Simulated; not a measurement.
Problem. All-electron atom: Ac12+ in [Xe] 4f14 5d9. Method: scalar-relativistic Kohn-Sham, PBE, spin-polarised, spherical densities, finite nucleus; open shells are filled with parallel spins first (spin-orbit coupling, left out, can overturn this in heavy ions); Fermi nuclear charge, rms radius 5.6697 fm; computed with a radial shooting solver on a logarithmic mesh with Libxc functionals. Some entries of the table are withheld. Estimate them.

| orbital | occ. | eigenvalue (eV) | <r^2> (bohr^2) | <r> (bohr) |
|---|---|---|---|---|
| 1s up | 1 | -107173.3 | 0.0002873 | 0.01433 |
| 1s down | 1 | -107173.3 | 0.0002873 | 0.01433 |
| 2s up | 1 | -19935.76 | 0.004311 | 0.06021 |
| 2s down | 1 | -19935.56 | 0.004311 | 0.06021 |
| 2p up | 3 | -16780.91 | 0.003791 | 0.05562 |
| 2p down | 3 | -16780.74 | 0.003790 | 0.05562 |
| 3s up | 1 | -5106.757 | 0.02761 | 0.1553 |
| 3s down | 1 | -5106.675 | 0.02761 | 0.1553 |
| 3p up | 3 | -4222.637 | 0.02925 | 0.1588 |
| 3p down | 3 | -4222.546 | 0.02925 | 0.1588 |
| 3d up | 5 | -3413.833 | 0.02430 | 0.1442 |
| 3d down | 5 | -3413.686 | 0.02430 | 0.1442 |
| 4s up | 1 | -1402.893 | 0.1286 | 0.3376 |
| 4s down | 1 | -1402.715 | 0.1286 | 0.3376 |
| 4p up | 3 | -1113.318 | 0.1489 | 0.3622 |
| 4p down | 3 | -1113.154 | 0.1489 | 0.3622 |
| 4d up | 5 | -807.8030 | 0.1634 | 0.3768 |
| 4d down | 5 | -807.6096 | 0.1633 | 0.3767 |
| 4f up | 7 | (1) | (2) | 0.3774 |
| 4f down | 7 | (3) | (4) | 0.3773 |
| 5s up | 1 | -436.6358 | 0.5594 | 0.7081 |
| 5s down | 1 | -435.7396 | 0.5588 | 0.7076 |
| 5p up | 3 | -347.6397 | 0.6994 | 0.7906 |
| 5p down | 3 | -346.6135 | 0.6989 | 0.7903 |
| 5d up | 5 | -249.0669 | 0.9401 | (5) |
| 5d down | 4 | -247.9995 | 0.9411 | (6) |

Solution. 
(1) 4f up eigenvalue (eV): -479.1931
(2) 4f up <r^2> (bohr^2): 0.1674
(3) 4f down eigenvalue (eV): -478.9750
(4) 4f down <r^2> (bohr^2): 0.1672
(5) 5d up <r> (bohr): 0.9135
(6) 5d down <r> (bohr): 0.9138

The run behind this took 0.26 s (wall time) on one thread (processor not recorded).
